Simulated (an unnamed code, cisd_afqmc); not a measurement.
Species: HF$_{2}$, charge -1, singlet. HF2- (SMILES F.[F-]).
B3LYP-D3(BJ)/def2-TZVP minimum from the unnamed code:
```
F
H 1 1.1497
F 2 1.1497 1 180.00
```
Charge -1, spin multiplicity 1.

Total energies in aug-cc-pVDZ, 16 correlated electrons, 2 frozen orbitals. Open shells are spin-unrestricted; no spin-orbit coupling. Correlated methods leave the cores frozen. No relativity. AFQMC is phaseless with a CISD trial state; ± is one standard error, without the phaseless bias. Outlying blocks are dropped, and bars are widened where a walk drifts. Over all cases where full CI ran beside it in this data, AFQMC minus full CI had a median of +0.1 mEh and passed +0.4 mEh in a tenth of the cases.

| method | program | energy (Eh) | minus CCSDT(Q) (mEh) |
|---|---|---|---|
| HF | unnamed code | -199.52584 | 477.31 |
| MP2 | unnamed code | -199.99083 | 12.32 |
| CCSD | unnamed code | -199.99093 | 12.23 |
| CCSD(T) | unnamed code | -200.00183 | 1.32 |
| CCSDT(Q) | unnamed code | -200.00316 | 0.00 |
| AFQMC/CISD | cisd_afqmc | -200.0028 ± 0.0004 | 0.3 ± 0.4 |

Rough core times of the unnamed code's runs on a shared machine: CCSD(T) under 20 s, CCSDT(Q) 2 min.
